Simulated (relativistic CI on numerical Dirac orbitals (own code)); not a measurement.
**Radial parameters of Fl¹⁰⁹⁺**

These numbers are calculated, not measured: Dirac-Coulomb-Breit CI, orbitals from a KLI potential per configuration, a model potential for QED, unscaled Slater integrals (own radial code, finite nucleus).

Slater integrals F^k, G^k are unscaled and averaged over j, outside the closed core 1s2; ζ comes from projecting the Hamiltonian with its Breit term on Σ l·s of the shell.

- 2s²2p: ζ(2p) = 6.8328e+07 cm⁻¹; <r>(2p) = 0.03751, <r^2>(2p) = 0.001786 (bohr units).
- 2s2p²: F^2(2p,2p) = 2.3369e+06, G^1(2s,2p) = 2.7299e+06, ζ(2p) = 6.8354e+07 cm⁻¹; <r>(2s) = 0.0378, <r^2>(2s) = 0.001765, <r>(2p) = 0.03751, <r^2>(2p) = 0.001786 (bohr units).
- 2p³: F^2(2p,2p) = 2.3357e+06, ζ(2p) = 6.8382e+07 cm⁻¹; <r>(2p) = 0.03753, <r^2>(2p) = 0.001788 (bohr units).

Averages of the first 10 configurations, taken without configuration mixing, which lowers the lowest level and can move excited configurations by several eV; other configurations of the list can lie among them:

```csv
Configuration,Parity,States,Average energy above the lowest level (eV)
2s²2p,odd,6,8466.3
2s2p²,even,30,17325.6
2p³,odd,20,26306.3
2s²3s,even,2,32787.5
2s²3p,odd,6,35430.9
2s²3d,even,10,37212.2
2p²3s,even,30,50562.9
2s2p3s,odd,24,41614.4
2p²3p,odd,90,53173.8
2p²3d,even,150,54961.3
```

Run time: the run behind this took 0.41 s (wall time) on one thread (processor not recorded).
